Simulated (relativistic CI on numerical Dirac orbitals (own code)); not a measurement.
# Electric-dipole transitions in Rg108+

Computed by Dirac-Coulomb-Breit CI, orbitals from a KLI potential per configuration, model QED (radiative potential, 1s self-energy scaled to tabulated hydrogen-like ionisation energies up to Z = 110 and extrapolated), unscaled Slater integrals (own radial code, finite nucleus).

CI space (outside the closed core 1s2): 2s, 2p, 3s, 3p, 3d, 4s, 4p, 4d, 4f, 5s, 5p, 5d, 5f, 5g, 6s, 6p, 6d. Levels of other configurations are missing.

| λ vac (Å) | Lower | Upper | A (s⁻¹) | gf | Branching (%) |
| --- | --- | --- | --- | --- | --- |
| 0.3618 | 2p 2P°_1/2 [2] | 3d 2D_3/2 [7] | 9.73e+15 | 7.63e-01 | 84.7 |
| 0.5195 | 2p 2P°_3/2 [3] | 3d 2D_5/2 [8] | 8.87e+15 | 2.15e+00 | 97.5 |
| 1.0854 | 2s 2S_1/2 [1] | 2p 2P°_3/2 [3] | 8.38e+14 | 5.92e-01 | 99.3 |
| 1.4322 | 3p 2P°_3/2 [6] | 4d 2D_5/2 [14] | 9.67e+14 | 1.78e+00 | 24.4 |
| 1.4330 | 3d 2D_3/2 [7] | 4f 2F°_5/2 [13] | 1.96e+15 | 3.62e+00 | 89.1 |
| 1.5340 | 3d 2D_5/2 [8] | 4f 2F°_7/2 [15] | 1.93e+15 | 5.45e+00 | 95.0 |
| 3.0772 | 4p 2P°_3/2 [11] | 5d 2D_5/2 [21] | 1.95e+14 | 1.66e+00 | 9.4 |
| 3.0792 | 4d 2D_3/2 [12] | 5f 2F°_5/2 [20] | 3.47e+14 | 2.96e+00 | 29.8 |
| 3.2664 | 4f 2F°_5/2 [13] | 5g 2G_7/2 [22] | 5.99e+14 | 7.66e+00 | 93.4 |
| 3.2669 | 4d 2D_5/2 [14] | 5f 2F°_7/2 [23] | 3.64e+14 | 4.66e+00 | 34.0 |
| 3.3532 | 4f 2F°_7/2 [15] | 5g 2G_9/2 [24] | 5.99e+14 | 1.01e+01 | 96.7 |
| 3.6559 | 3s 2S_1/2 [4] | 3p 2P°_3/2 [6] | 1.37e+14 | 1.10e+00 | 8.0 |
| 3.7238 | 3p 2P°_1/2 [5] | 3d 2D_3/2 [7] | 9.34e+13 | 7.76e-01 | 0.8 |
| 5.6715 | 5p 2P°_3/2 [18] | 6d 2D_5/2 [29] | 5.65e+13 | 1.63e+00 | 4.6 |
| 8.8697 | 4s 2S_1/2 [9] | 4p 2P°_3/2 [11] | 3.32e+13 | 1.57e+00 | 2.9 |
| 9.0109 | 4p 2P°_1/2 [10] | 4d 2D_3/2 [12] | 2.82e+13 | 1.37e+00 | 0.6 |
| 17.698 | 5s 2S_1/2 [16] | 5p 2P°_3/2 [18] | 1.07e+13 | 2.01e+00 | 1.5 |
| 17.958 | 5p 2P°_1/2 [17] | 5d 2D_3/2 [19] | 9.76e+12 | 1.89e+00 | 0.4 |
| 31.112 | 6s 2S_1/2 [25] | 6p 2P°_3/2 [27] | 4.20e+12 | 2.44e+00 | 0.9 |
| 31.552 | 6p 2P°_1/2 [26] | 6d 2D_3/2 [28] | 3.95e+12 | 2.36e+00 | 0.3 |

Terms are leading LS components. Brackets give the number of a level in order of energy, since labels repeat. The list gives strong lines, with weight on those to low levels, without lines whose two gauges differ by over a factor of 2.5. Levels whose partners in the same complex of configurations lie outside the list can be far off, and so can their lines. Rates are taken at the computed energies, electric ones in the length gauge.

At this charge energies of transitions that change n are usually good to better than 1 %, and those within a shell (Δn = 0) to a few per cent.

Cost: the calculation behind this took 0.85 s of wall time on one thread (processor not recorded).
